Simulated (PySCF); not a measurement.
Ligand exchange on a metal centre used in film growth or etching (Mo OH-CH3). Gas-phase values, no solvent. One relaxed conformer stands for each flexible species; it need not be the lowest.

The numbers are results of TPSSh-D3(BJ)/def2-TZVP // BP86-D3(BJ)/def2-SVP in PySCF 2.14.0, not measurements. 

```
species                                      LUMO (eV)  HOMO (eV)
-------------------------------------------  ---------  ---------
1 of 6 OH replaced by CH3 ([Mo(OH)5(CH3)])       -3.43      -7.24
2 of 6 OH replaced by CH3                        -3.57      -6.78
3 of 6 OH replaced by CH3 ([Mo(OH)3(CH3)3])      -3.09      -6.58
4 of 6 OH replaced by CH3                        -2.64      -6.63
5 of 6 OH replaced by CH3 ([Mo(OH)(CH3)5])       -2.60      -6.52
6 of 6 OH replaced by CH3 ([Mo(CH3)6])           -2.60      -6.35
```
